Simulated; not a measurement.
Results of a calculation; reference values are marked as such.
Species: Kr IV. Configuration: [Ar] 3d9.5 4s2 4p3 4f0.5 (fractional occupations, a model configuration). Level of theory: Dirac Kohn-Sham, LDA (Slater exchange, Perdew-Wang correlation), spin-unpolarised, spherical densities, point nucleus; open shells fill j = l - 1/2 first (a radial shooting solver on a logarithmic mesh with Libxc functionals).

Normalised radial functions P(r) = r R(r) (large component), r in bohr:

```
   r/bohr * 4s1/2, o 4p1/2, + 4d3/2 (the largest magnitude, 0.936, reaches the edge; | marks zero, & curves that meet)
 0.005999                             &  *
 0.009315                             +o  *
  0.01446                             +o   *
  0.02228                             + o  *
  0.03459                             +   &
  0.05371                             *+    o
  0.08273                       *     | +     o
   0.1285                    *        |   +  o
   0.1995                           *o|      +
   0.3072                  o          |        + *
    0.477                  o          |       +   *
   0.7407                    *       +|     o
    1.141  *            +             |                       o
    1.772        &                    |                      o
    2.751             +         *     |        o
    4.237                       +     *o
    6.579                            +&
    10.21                             &
```

4s1/2: eigenvalue -64.261 eV, 3 radial nodes at r = 0.0531, 0.216, 0.638 bohr, <r> = 1.43 bohr, 90 % of the charge inside 2.08 bohr. 4p1/2: eigenvalue -48.503 eV, 2 radial nodes at r = 0.191, 0.652 bohr, <r> = 1.59 bohr, 90 % of the charge inside 2.34 bohr. 4d3/2 (empty): eigenvalue -25.354 eV, 1 radial node at r = 0.705 bohr, <r> = 2.19 bohr, 90 % of the charge inside 3.32 bohr.

Cost: the run behind this took 0.11 s (wall time) on one thread (processor not recorded).
